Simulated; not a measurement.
Results of a calculation; reference values are marked as such.
Q: The mean radii <r> (bohr) of the occupied orbitals of an atom or ion are listed with their occupations. Code: a radial shooting solver on a logarithmic mesh with Libxc functionals. Model: non-relativistic Kohn-Sham, LB94 model potential, spin-polarised, spherical densities, point nucleus.

| orbital | occ. | <r> |
|---|---|---|
| 1s up | 1 | 0.01590 |
| 1s down | 1 | 0.01590 |
| 2s up | 1 | 0.06644 |
| 2s down | 1 | 0.06644 |
| 2p up | 3 | 0.05598 |
| 2p down | 3 | 0.05598 |
| 3s up | 1 | 0.1647 |
| 3s down | 1 | 0.1647 |
| 3p up | 3 | 0.1560 |
| 3p down | 3 | 0.1560 |
| 3d up | 5 | 0.1349 |
| 3d down | 5 | 0.1349 |
| 4s up | 1 | 0.3474 |
| 4s down | 1 | 0.3478 |
| 4p up | 3 | 0.3456 |
| 4p down | 3 | 0.3460 |
| 4d up | 5 | 0.3390 |
| 4d down | 5 | 0.3393 |
| 4f up | 7 | 0.3194 |
| 4f down | 7 | 0.3198 |
| 5s up | 1 | 0.6516 |
| 5s down | 1 | 0.6486 |
| 5p up | 3 | 0.6636 |

Name the element and its charge. Open shells, if any, are filled with parallel spins first.

A: Z = 95, americium, charge +30: Am30+ in [Kr] 4d10 4f14 5s2 5p3. The 1s radius gives Z: for a bare nucleus <r> = 1.5/Z, 0.01579 bohr for Z = 95, and screening makes it slightly larger (0.01590 here). The occupations add up to 65, and the charge is Z minus that.

The calculation behind this needed 0.2 s on one thread (processor not recorded).
